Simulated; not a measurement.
Input:

Input:
```yaml
crystal:
  periodic: [false, false, false]
  atoms:
    - {symbol: C, position_ang: [2.52807891, -0.21322138, 0.05457452]}
    - {symbol: C, position_ang: [1.14191583, -0.71084922, -0.19879955]}
    - {symbol: C, position_ang: [0.04559286, 0.02719077, -0.32140815]}
    - {symbol: C, position_ang: [0.04816866, 1.52839120, -0.21837333]}
    - {symbol: C, position_ang: [-1.29924990, -0.61104873, -0.54264301]}
    - {symbol: C, position_ang: [-2.16570833, -0.53015485, 0.71527563]}
    - {symbol: H, position_ang: [2.92061190, -0.65897829, 0.96882453]}
    - {symbol: H, position_ang: [3.18684893, -0.50933275, -0.76239813]}
    - {symbol: H, position_ang: [2.56031128, 0.86693244, 0.15503864]}
    - {symbol: H, position_ang: [1.06198776, -1.78749034, -0.28574400]}
    - {symbol: H, position_ang: [-0.92802514, 1.93139791, -0.47514855]}
    - {symbol: H, position_ang: [0.78312870, 1.96219606, -0.89442137]}
    - {symbol: H, position_ang: [0.29362591, 1.84680226, 0.79447517]}
    - {symbol: H, position_ang: [-1.81242795, -0.10511879, -1.36498738]}
    - {symbol: H, position_ang: [-1.17032514, -1.65898049, -0.82003563]}
    - {symbol: H, position_ang: [-2.32894256, 0.50465098, 1.00648154]}
    - {symbol: H, position_ang: [-1.67702978, -1.04489410, 1.53949499]}
    - {symbol: H, position_ang: [-3.13343914, -0.99531972, 0.54072614]}
basis:
  gaussian:
    orbitals: def2-TZVP
hamiltonian:
  xc: b3lyp
  dispersion: d3bj
relax: {f_tol: 0.002, max_steps: 150}
```

Which total energy does the run end on?

-235.97080 Eh (B3LYP-D3(BJ)/def2-TZVP). The basis has 258 functions.
